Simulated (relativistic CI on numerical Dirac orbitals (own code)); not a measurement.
Computed by Dirac-Coulomb-Breit CI, orbitals from a KLI potential per configuration, model QED (radiative potential, 1s self-energy scaled to tabulated hydrogen-like ionisation energies), unscaled Slater integrals (own radial code, finite nucleus).

The strongest absorption lines from the ground level of an ion, among the configurations computed and to levels below about 105 eV (vacuum wavelength in nm, gf): 11.962 (0.14), 12.065 (0.24), 12.073 (0.48), 12.091 (0.34), 12.173 (0.24), 12.190 (0.22), 12.312 (0.14), 12.782 (0.19).

**Question.** Which ion is it?
A. Th XVIII
B. Ra XVIII
C. Rn XIV
D. Ra XVI

**Answer.** D. Ra XVI has 73 electrons and the ground level 5s²5p⁶5d⁵ ⁴P5/2; the strongest line goes to 5s²5p⁶5d⁴6p ⁴P°5/2. The pattern of lines fixes the number of electrons, and along that sequence the line energies rise steadily with the charge (about as its square where n changes within one kind of shell, about linearly where n is kept but much faster in heavy ions where fine structure, which grows about as Z⁴, sets the gap, and irregularly where shells cross), which fixes Z. Configurations outside the model, such as inner-shell arrays, can give stronger lines. At this charge energies of transitions that change n are usually good to better than 1 %, and those within a shell (Δn = 0) to a few per cent. Terms inside the open d or f shell come out 10 to 20 % too wide with unscaled integrals. Levels and lines within the n = 5 or 6 shells can be off by up to 10 % or somewhat more, and those that change n by about 2 %, since core polarisation is missing.

LS names give the leading component of a level, which can be under half, so a name can repeat, a term be missing and a line seem to break the LS rules.

Time and hardware: the run behind this needed 2 s (wall time) on one thread of Arm Neoverse V1. The host was shared, so the time is rough.
